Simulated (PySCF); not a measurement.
**Computed vibrations of Tm(CH3)3**

Tm(CH3)3 (singlet in the valence; each metal's 4f electrons, 12 of them, lie in its core potential, out of spins and levels). PySCF 2.14.0, RKS PBE0, Tm lcecp-1-SVP with ECP58, C def2-SVP, H def2-SVP; non-relativistic Hamiltonian with scalar-relativistic core potentials where named; density fitting; no spin-orbit coupling. Central differences of gradients.

```xyz
13

Tm    0.0000    0.0000   -0.1623
C     2.2152   -0.0017    0.5774
H     2.9688    0.2813   -0.1840
H     2.3460    0.7171    1.4099
H     2.5244   -0.9910    0.9672
C    -1.1061    1.9193    0.5774
H    -1.7280    2.4304   -0.1840
H    -1.7940    1.6732    1.4099
H    -0.4040    2.6817    0.9672
C    -1.1091   -1.9176    0.5774
H    -1.2408   -2.7117   -0.1840
H    -0.5520   -2.3902    1.4099
H    -2.1204   -1.6907    0.9672
```

Run from Python with OMP_NUM_THREADS=2. Where DIIS fails, smearing, a level shift and second-order steps follow.
It took 2.6 min on 2 threads of Arm Neoverse V1, on a shared host.

Q: What are the harmonic wavenumbers and infrared intensities?

A: Modes are labelled in C3; negative numbers are unstable modes, those under 60 cm⁻¹ near the noise; a finer grid moves soft modes by up to 10 cm⁻¹.
| cm⁻¹ | km/mol | symmetry |
| --- | --- | --- |
| 20 | 0.4 | a |
| 24 | 0.1 | e |
| 24 | 0.1 | e |
| 73 | 10.5 | a |
| 109 | 0.4 | e |
| 109 | 0.4 | e |
| 344 | 0.6 | a |
| 357 | 5.2 | e |
| 357 | 5.2 | e |
| 413 | 58.2 | e |
| 413 | 58.2 | e |
| 415 | 39.7 | a |
| 452 | 59.0 | a |
| 493 | 71.6 | e |
| 493 | 71.6 | e |
| 1141 | 16.0 | e |
| 1141 | 16.0 | e |
| 1145 | 3.4 | a |
| 1400 | 1.3 | a |
| 1404 | 3.2 | e |
| 1404 | 3.2 | e |
| 1410 | 0.3 | e |
| 1410 | 0.3 | e |
| 1411 | 1.9 | a |
| 2997 | 10.8 | e |
| 2997 | 10.8 | e |
| 3000 | 0.2 | a |
| 3088 | 5.6 | e |
| 3088 | 5.6 | e |
| 3090 | 50.9 | a |
| 3096 | 0.1 | a |
| 3099 | 20.1 | e |
| 3099 | 20.1 | e |

Q: Is this a minimum?

A: Yes, within the noise of the softest modes. Ideal gas at 298.15 K and 1 bar: S = 449.4 J/(mol K), Cp = 142.4 J/(mol K), H − H(0 K) = 30.1 kJ/mol (rigid rotor, harmonic modes, spin degeneracy alone, that of the 4f electrons in the core included; the modes under 60 cm⁻¹ make these uncertain).

An lcecp potential fixes the number of 4f electrons, so in runs with it no electron can move into or out of that shell.
